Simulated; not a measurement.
Hf(C5H4NMe2)Cl3 (C₇H₁₀Cl₃HfN), relaxed as a singlet with RKS PBE-D4/def2-SVP, starting from the GFN2-xTB geometry. Force threshold 0.03 eV/Å.

In the def2 sets Hf takes a core potential; there is no spin–orbit coupling.

Start:

```tsv
atom	x (Å)	y (Å)	z (Å)
Hf1	-0.009	1.404	1.138
C2	-0.182	-0.129	-0.689
N3	0.439	-1.374	-0.605
C4	1.782	-1.313	-0.055
C5	-0.363	-2.421	-0.002
C6	0.429	1.063	-1.181
C7	-0.534	2.109	-1.130
C8	-1.728	1.580	-0.601
C9	-1.515	0.207	-0.298
H10	2.205	-2.316	-0.045
H11	1.780	-0.915	0.980
H12	2.418	-0.685	-0.675
H13	0.185	-3.359	-0.071
H14	-0.587	-2.216	1.055
H15	-1.292	-2.528	-0.558
H16	1.384	1.124	-1.683
H17	-0.411	3.094	-1.557
H18	-2.677	2.094	-0.542
H19	-2.293	-0.486	-0.013
Cl20	2.166	1.943	1.509
Cl21	-0.255	-0.076	2.843
Cl22	-0.942	3.201	2.180
```

Question: Estimate the energy that the relaxation releases and the steps that it takes.

Answer: 22.1 kcal/mol, in 21 steps; 4.5 min on 2 threads of AMD EPYC 7R13 on a shared host and a share (18 GiB) of an NVIDIA H100 80GB HBM3. The force fell under the threshold at step 19, but the optimiser went on. No frequencies were taken in this run, so the end may be a saddle point.

Question: Does the start keep its bonding?

Answer: By distances, no bond broke or formed. The bond that changes most is Hf1–C2, from 2.39 to 2.57 Å (atoms count from 1).

Question: Predict the relaxed structure.

Answer: 
```xyz
22

Hf   -0.284    1.580    1.315
C    -0.136   -0.133   -0.596
N     0.475   -1.348   -0.403
C     1.923   -1.431   -0.486
C    -0.269   -2.422    0.231
C     0.504    1.095   -0.994
C    -0.499    2.115   -1.095
C    -1.738    1.557   -0.691
C    -1.517    0.186   -0.336
H     2.227   -2.494   -0.477
H     2.435   -0.907    0.355
H     2.284   -0.986   -1.437
H     0.300   -3.365    0.134
H    -0.466   -2.233    1.313
H    -1.247   -2.566   -0.274
H     1.565    1.221   -1.231
H    -0.324    3.155   -1.396
H    -2.696    2.088   -0.623
H    -2.283   -0.509    0.023
Cl    2.041    1.556    1.847
Cl   -1.235    0.096    2.922
Cl   -1.063    3.748    1.896
```
Bond lengths: 5 × C–Hf 2.48 to 2.57 Å; 5 × C–C 1.42 to 1.44 Å; 3 × Cl–Hf 2.38 to 2.39 Å; 3 × C–N 1.37 to 1.45 Å; 10 × C–H 1.09 to 1.12 Å.
